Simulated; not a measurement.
A set of 12 reactions (ligand exchange), with CCSD(T)/CBS values in kJ/mol:

```tsv
reaction	ΔE
`[SiH3][O][In]([SH])[O][SiH3]` + `[SiH3]C[AsH2]` → `[SiH3]C[AsH][SiH3]` + `[OH][In]([SH])[O][SiH3]`	74.4
`N=C(O)[SiH2][SeH]` + PH₃ → `P[SeH]` + `N=C(O)[SiH3]`	33.1
`BCC[SiH3]` + `OC[SiH2]Br` → `BOC[SiH2]Br` + `CC[SiH3]`	-149.3
`FB([SiH3])Br` + `C[S][Mg][OH]` → `C[S][Mg][O][SiH3]` + `FBBr`	-142.0
`CB(N)P` + CH₃SH → `CSB(C)N` + PH₃	-53.4
`BCC[SiH3]` + `C=C([SiH3])S` → `BSC(=C)[SiH3]` + `CC[SiH3]`	-109.8
`C[SiH](O)O[Si](C)(O)O` + HBr → `C[SiH](O)Br` + `C[Si](O)(O)O`	21.7
`FB(F)[Si](F)(F)F` + `CC(C)(C)N` → `CC(C)(C)N[Si](F)(F)F` + `FBF`	-115.8
`CO[SiH2][AlH2]` + `CC(=O)O` → `CO[SiH2]OC(C)=O` + `[AlH3]`	-106.4
`S[S][GeH3]` + `N[SiH](O)O` → `O[SiH](O)[NH][GeH3]` + `SS`	35.8
`F[CH]([AlH2])[SiH3]` + `N=C([SiH3])S` → `N=C([SiH3])S[SiH3]` + `F[CH2][AlH2]`	-56.6
`[AlH2][SiH2]S` + `C[NH][AlH2]` → `C[N]([AlH2])[AlH2]` + `[SiH3]S`	-82.7
```

Calculated with an electronic-structure code (gas phase, PBE0-D4/def2-TZVP geometries, no zero-point term in ΔE). CCSD(T)/CBS adds triple-zeta CCSD(T) − MP2 to the extrapolated MP2 energy (def2 sets, frozen cores). This one scheme is used for every species. DFT in def2-TZVPP. B3LYP here is the variant with VWN-RPA as its local correlation; programs differ in this. def2 core potentials past Kr. For As, Br, Ge, In, Mg, Se outer-core shells are correlated without core-valence functions, which leaves a few kJ/mol of doubt a bond. Scalar relativity is left out up to krypton. One conformer a species, not always the lowest.

Task: Give the mean, mean absolute and largest difference (level minus CCSD(T)/CBS, kJ/mol) for: PBE0-D4, B3LYP-D4, ωB97X-V, B2PLYP, B3LYP, HF/def2-TZVPP, MP2/def2-TZVPP, SCS-MP2/def2-TZVPP, CCSD/def2-TZVPP, HF/def2-QZVPP, SCS-MP2/def2-QZVPP, HF/CBS(def2), MP2/CBS(def2), CCSD/CBS(def2). (An estimate is asked.)

Result: The calculation gave: 
| level | mean | mean absolute | largest |
| --- | --- | --- | --- |
| PBE0-D4 | 3.7 | 7.9 | 19.2 |
| B3LYP-D4 | 0.5 | 2.8 | -7.3 |
| ωB97X-V | 1.4 | 2.4 | 5.5 |
| B2PLYP | -0.2 | 2.3 | -6.2 |
| B3LYP | 2.1 | 4.8 | 13.3 |
| HF/def2-TZVPP | -2.0 | 9.6 | 28.7 |
| MP2/def2-TZVPP | -3.1 | 4.0 | -11.7 |
| SCS-MP2/def2-TZVPP | -2.6 | 5.0 | -10.6 |
| CCSD/def2-TZVPP | 0.5 | 3.0 | 7.0 |
| HF/def2-QZVPP | -2.2 | 10.8 | 31.3 |
| SCS-MP2/def2-QZVPP | -2.7 | 4.6 | -11.1 |
| HF/CBS(def2) | -2.3 | 11.0 | 31.6 |
| MP2/CBS(def2) | -3.4 | 4.5 | -9.8 |
| CCSD/CBS(def2) | 0.2 | 1.6 | 4.1 |

The largest T1 diagnostic in the set is 0.016, for `[OH][In]([SH])[O][SiH3]` (customary mark 0.02).

CCSD(T)/CBS is a level of theory with its own doubt, and the functionals carry their triple-zeta basis error, so these figures describe this set and don't rank the functionals.

Wall times of runs on species here (2 to 19 atoms): PBE0-D4/def2-TZVPP single point (45 runs), 0.35 to 15 s each on 2 to 5 threads, plus one NVIDIA H100 GPU for 5 of the runs; wB97X-V/def2-TZVPP single point (45 runs), 0.9 to 21 s each on 2 to 5 threads, plus one NVIDIA H100 GPU for 5 of the runs; PBE0-D4/def2-TZVP relaxation (45 runs), 1.1 s to 2.2 min each on 2 to 5 threads, plus one NVIDIA H100 GPU for 6 of the runs; PBE0-D4/def2-TZVP vibrational analysis (33 runs), 3.5 s to 5.1 min each on 2 to 4 threads, plus one NVIDIA H100 GPU for one of the runs. They ran on various AMD EPYC, Arm Neoverse and Intel Xeon processors (where recorded). Some hosts and some GPUs were shared, so the times are rough. The program was a development build.
